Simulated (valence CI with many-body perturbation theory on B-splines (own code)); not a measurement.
## E1 transitions of Cm LXVI

Level of theory: relativistic CI+MBPT: three valence electrons over a frozen Dirac-Fock core [Ar] 3d10, radial functions for each j: 11 s, 11 p, 9 d, 7 f, 5 g, 2 h, 1 i, with the one-electron correlation potential Σ1 (screened to all orders), the two-electron term Σ2, the three-electron term Σ3, Breit, model QED; selected single and double excitations, second order for the rest (own B-spline code, finite nucleus).

The last digits are not significant, and no measured levels were compared; by estimate large intervals hold to a few tenths of a per cent, small ones and those within an open d or f shell to about a per cent.

Lines 201 to 250 of 281 in falling wavelength, among levels below 11915 × 10³ cm⁻¹, chosen from the strongest by gf and those to the six lowest levels. Wavelengths and rates use the calculated energies. Electric multipoles are in the length gauge, E1 and E2 with the static RPA response of the core. Weak lines are less certain than strong ones. Lines between different terms over intervals too small for the method are left out, as are lines whose strength nearly cancels. The highest levels of a list are the least certain.

Levels are named by their leading jj configuration (3d3/2^4 stands for four electrons in 3d with j = 3/2), which in mixed levels can hold well under half, so a name can repeat and another be missing. Letters in brackets count levels of one name in rising energy.

```csv
λ vac (nm),Upper,Lower,A (s⁻¹),S (a.u.) with core polarisation,S without
1.936,(4p1/2 4p3/2 4d3/2) J=5/2 [b],(4p1/2^2 4p3/2) J=3/2,6.06e+12,1.30e-01,1.37e-01
1.935,(4s 4d3/2^2) J=3/2,(4s 4p1/2 4d3/2) J=5/2,5.43e+11,7.76e-03,8.16e-03
1.935,(4s 4p1/2 4d3/2) J=1/2,(4s 4p1/2^2) J=1/2,8.56e+12,6.12e-02,6.43e-02
1.934,(4s 4d3/2^2) J=1/2,(4s 4p1/2 4d3/2) J=1/2,5.45e+12,3.89e-02,4.09e-02
1.933,(4p1/2 4p3/2 4d3/2) J=1/2 [b],(4p1/2^2 4p3/2) J=3/2,7.42e+12,5.29e-02,5.56e-02
1.928,(4s^2 4d3/2) J=3/2,(4s^2 4p1/2) J=1/2,9.16e+12,1.30e-01,1.36e-01
1.928,(4s 4p3/2 4d3/2) J=3/2 [a],(4s 4p1/2 4p3/2) J=3/2 [a],5.53e+12,7.82e-02,8.22e-02
1.927,(4s 4p3/2 4d3/2) J=1/2 [a],(4s 4p1/2 4p3/2) J=3/2 [a],5.95e+12,4.20e-02,4.42e-02
1.927,(4s 4p3/2 4d3/2) J=1/2 [b],(4s 4p1/2 4p3/2) J=1/2,6.87e+12,4.85e-02,5.10e-02
1.926,(4s 4p3/2 4d3/2) J=5/2 [a],(4s 4p1/2 4p3/2) J=3/2 [a],2.96e+12,6.26e-02,6.58e-02
1.924,(4p1/2^2 4d5/2) J=5/2,(4s^2 4p3/2) J=3/2,1.14e+08,2.40e-06,2.53e-06
1.924,(4s 4p1/2 4d3/2) J=3/2 [b],(4s 4p1/2^2) J=1/2,1.02e+13,1.43e-01,1.50e-01
1.923,(4s 4p3/2 4d3/2) J=5/2 [b],(4s 4p1/2 4p3/2) J=3/2 [b],5.13e+12,1.08e-01,1.14e-01
1.919,(4s 4p3/2 4d3/2) J=1/2 [b],(4s 4p1/2 4p3/2) J=3/2 [b],4.73e+11,3.30e-03,3.47e-03
1.912,(4p1/2 4p3/2 4d5/2) J=5/2 [a],(4s 4p1/2 4d3/2) J=5/2,1.95e+12,4.04e-02,4.24e-02
1.903,(4s 4d3/2^2) J=5/2,(4s 4p1/2 4d3/2) J=5/2,4.64e+12,9.46e-02,9.94e-02
1.899,(4s 4d3/2^2) J=3/2,(4s 4p1/2 4d3/2) J=3/2 [a],6.40e+12,8.65e-02,9.09e-02
1.896,(4s 4p3/2 4d3/2) J=3/2 [b],(4s 4p1/2 4p3/2) J=5/2,2.05e+10,2.76e-04,2.90e-04
1.874,(4s 4p3/2 4d3/2) J=5/2 [b],(4s 4p1/2 4p3/2) J=5/2,2.24e+11,4.37e-03,4.59e-03
1.859,(4s 4p3/2 4d3/2) J=3/2 [b],(4s 4p1/2 4p3/2) J=3/2 [a],6.83e+10,8.66e-04,9.10e-04
1.839,(4s 4p3/2 4d3/2) J=5/2 [b],(4s 4p1/2 4p3/2) J=3/2 [a],2.94e+09,5.41e-05,5.72e-05
1.835,(4s 4p3/2 4d3/2) J=1/2 [b],(4s 4p1/2 4p3/2) J=3/2 [a],7.23e+07,4.41e-07,4.51e-07
1.785,(4s 4p3/2 4d5/2) J=5/2 [a],(4s 4p1/2 4p3/2) J=3/2 [b],3.26e+10,5.49e-04,5.76e-04
1.762,(4s 4p3/2 4d5/2) J=3/2 [a],(4s 4p1/2 4p3/2) J=3/2 [b],1.18e+11,1.28e-03,1.34e-03
1.747,(4s 4p1/2 4f5/2) J=5/2 [a],(4s^2 4p3/2) J=3/2,2.55e+08,4.03e-06,4.23e-06
1.743,(4s 4p3/2 4d5/2) J=5/2 [a],(4s 4p1/2 4p3/2) J=5/2,7.03e+10,1.10e-03,1.16e-03
1.725,(4s 4p3/2 4d5/2) J=7/2 [a],(4s 4p1/2 4p3/2) J=5/2,2.34e+11,4.75e-03,4.99e-03
1.722,(4s 4p3/2 4d5/2) J=1/2,(4s 4p1/2 4p3/2) J=3/2 [b],1.41e+11,7.10e-04,7.44e-04
1.721,(4s 4p3/2 4d5/2) J=3/2 [a],(4s 4p1/2 4p3/2) J=5/2,1.68e+09,1.69e-05,1.79e-05
1.717,(4p1/2^2 4f5/2) J=5/2,(4s 4p1/2 4p3/2) J=3/2 [b],1.30e+09,1.95e-05,2.04e-05
1.716,(4s 4p1/2 4d5/2) J=3/2,(4s 4p1/2^2) J=1/2,3.86e+11,3.86e-03,4.05e-03
1.712,(4s 4p3/2 4d5/2) J=5/2 [a],(4s 4p1/2 4p3/2) J=3/2 [a],5.93e+08,8.82e-06,9.25e-06
1.709,(4s 4p3/2 4d5/2) J=3/2 [b],(4s 4p1/2 4p3/2) J=3/2 [b],1.69e+08,1.67e-06,1.77e-06
1.707,(4s 4p1/2 4f5/2) J=5/2 [b],(4s^2 4p3/2) J=3/2,2.23e+09,3.28e-05,3.44e-05
1.705,(4s 4p1/2 4f5/2) J=3/2,(4s^2 4p3/2) J=3/2,9.04e+09,8.85e-05,9.27e-05
1.698,(4s 4p3/2 4d5/2) J=5/2 [b],(4s 4p1/2 4p3/2) J=3/2 [b],5.26e+10,7.62e-04,7.99e-04
1.698,(4s 4p3/2 4d5/2) J=7/2 [b],(4s 4p1/2 4p3/2) J=5/2,1.71e+10,3.30e-04,3.46e-04
1.691,(4s 4p3/2 4d5/2) J=3/2 [a],(4s 4p1/2 4p3/2) J=3/2 [a],4.69e+10,4.48e-04,4.70e-04
1.678,(4p1/2^2 4f5/2) J=5/2,(4s 4p1/2 4p3/2) J=5/2,1.21e+09,1.69e-05,1.77e-05
1.671,(4s 4p3/2 4d5/2) J=3/2 [b],(4s 4p1/2 4p3/2) J=5/2,3.69e+10,3.40e-04,3.55e-04
1.660,(4s 4p3/2 4d5/2) J=5/2 [b],(4s 4p1/2 4p3/2) J=5/2,4.67e+10,6.32e-04,6.64e-04
1.655,(4s 4p3/2 4d5/2) J=1/2,(4s 4p1/2 4p3/2) J=3/2 [a],4.31e+09,1.93e-05,2.04e-05
1.649,(4p1/2^2 4f5/2) J=5/2,(4s 4p1/2 4p3/2) J=3/2 [a],1.22e+08,1.61e-06,1.71e-06
1.646,(4s 4p1/2 4f7/2) J=5/2,(4s^2 4p3/2) J=3/2,3.83e+08,5.06e-06,5.28e-06
1.642,(4s 4p3/2 4d5/2) J=3/2 [b],(4s 4p1/2 4p3/2) J=3/2 [a],8.14e+09,7.11e-05,7.47e-05
1.632,(4s 4p3/2 4d5/2) J=5/2 [b],(4s 4p1/2 4p3/2) J=3/2 [a],3.47e+10,4.46e-04,4.69e-04
1.617,(4p1/2^2 4f7/2) J=7/2,(4s 4p1/2 4p3/2) J=5/2,9.19e+08,1.53e-05,1.60e-05
1.321,(4p1/2 4p3/2 4d3/2) J=5/2 [a],(4s^2 4p3/2) J=3/2,1.08e+08,7.39e-07,7.83e-07
1.316,(4p1/2 4p3/2 4d3/2) J=3/2 [a],(4s^2 4p3/2) J=3/2,1.21e+08,5.43e-07,5.77e-07
1.315,(4p1/2 4p3/2 4d3/2) J=1/2 [a],(4s^2 4p3/2) J=3/2,1.15e+07,2.58e-08,2.75e-08
```

The calculation behind this needed 1.9 min on one thread of AMD EPYC 7B13 (Zen 3). The host was shared with other jobs.
